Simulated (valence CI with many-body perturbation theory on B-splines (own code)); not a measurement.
**Ladder of approximations for Fr LXXII**

Calculated by configuration interaction combined with many-body perturbation theory (CI+MBPT): six valence electrons over a frozen Dirac-Fock core [Ne], a basis of 9 s, 9 p, 8 d, 6 f, 3 g, 1 h functions for each j, with the one-electron correlation potential Σ1 (screened to all orders), the two-electron term Σ2, the three-electron term Σ3, Breit, model QED; selected single and double excitations, second order for the rest, scaled by the run's own slope (own B-spline code, finite nucleus).

No measured spectrum was set against this ion. As an estimate, large intervals hold to a few tenths of a per cent, small ones and those within an open d or f shell to about a per cent. Among the levels kept, up to 1200 cm⁻¹ of a level comes from second order outside the variational space, and about a tenth of that is noise between levels of different J, which matters for small intervals.

Each rung adds one term. CI alone is the Dirac-Coulomb CI over the frozen core; QED comes last and gives the full result, which names the levels. Energies are above (3s^2 3p1/2^2 3p3/2^2) J=2 on the same rung, in eV.

Levels are named by their leading jj configuration (3d3/2^4 stands for four electrons in 3d with j = 3/2), which in mixed levels can hold well under half, so a name can repeat and another be missing.

| Level | CI alone |
| --- | --- |
| (3s^2 3p1/2^2 3p3/2^2) J=0 | 23.7 |
| (3s^2 3p1/2^2 3p3/2 3d3/2) J=2 | 293.5 |
| (3s^2 3p1/2^2 3p3/2 3d3/2) J=1 | 304.4 |
| (3s^2 3p1/2^2 3p3/2 3d3/2) J=3 | 305.5 |
| (3s^2 3p1/2^2 3p3/2 3d3/2) J=0 | 303.5 |
| (3s^2 3p1/2^2 3p3/2 3d5/2) J=4 | 472.1 |
| (3s^2 3p1/2^2 3p3/2 3d5/2) J=2 | 481.9 |
| (3s^2 3p1/2^2 3p3/2 3d5/2) J=3 | 504.4 |
| (3s^2 3p1/2^2 3p3/2 3d5/2) J=1 | 517.6 |
| (3s^2 3p1/2^2 3d3/2^2) J=2 | 599.6 |
| (3s^2 3p1/2^2 3d3/2^2) J=0 | 629.1 |
| (3s^2 3p1/2 3p3/2^3) J=1 | 777.1 |
| (3s^2 3p1/2^2 3d3/2 3d5/2) J=3 | 784.6 |
| (3s^2 3p1/2 3p3/2^3) J=2 | 789.2 |
| (3s^2 3p1/2^2 3d3/2 3d5/2) J=2 | 797.9 |
| (3s^2 3p1/2^2 3d3/2 3d5/2) J=4 | 805.0 |

Q: What do these energies become with core correlation, Breit and QED?

A: (3s^2 3p1/2^2 3p3/2^2) J=0 24.5 (+0.83); (3s^2 3p1/2^2 3p3/2 3d3/2) J=2 289.9 (-3.59); (3s^2 3p1/2^2 3p3/2 3d3/2) J=1 301.0 (-3.44); (3s^2 3p1/2^2 3p3/2 3d3/2) J=3 301.1 (-4.48); (3s^2 3p1/2^2 3p3/2 3d3/2) J=0 301.2 (-2.34); (3s^2 3p1/2^2 3p3/2 3d5/2) J=4 464.5 (-7.66); (3s^2 3p1/2^2 3p3/2 3d5/2) J=2 474.7 (-7.18); (3s^2 3p1/2^2 3p3/2 3d5/2) J=3 496.5 (-7.96); (3s^2 3p1/2^2 3p3/2 3d5/2) J=1 511.0 (-6.61); (3s^2 3p1/2^2 3d3/2^2) J=2 592.4 (-7.17); (3s^2 3p1/2^2 3d3/2^2) J=0 623.6 (-5.50); (3s^2 3p1/2 3p3/2^3) J=1 770.0 (-7.10); (3s^2 3p1/2^2 3d3/2 3d5/2) J=3 773.6 (-11.07); (3s^2 3p1/2 3p3/2^3) J=2 781.2 (-8.01); (3s^2 3p1/2^2 3d3/2 3d5/2) J=2 787.1 (-10.83); (3s^2 3p1/2^2 3d3/2 3d5/2) J=4 792.4 (-12.63).

Q: How does the ionisation energy move along the ladder, and which term matters most?

A: CI alone 8816.0, + Σ1 8817.0, + Σ2 8817.4, + Σ3 8816.4, + Breit 8807.6, + QED 8806.2 eV. The largest step is Breit, -8.9 eV. NIST lists 8800 ± 60 eV (theoretical).

The run behind this needed 6.7 min of wall time on one thread of Intel Xeon at 2.3 GHz. The host was shared, so the time is rough.
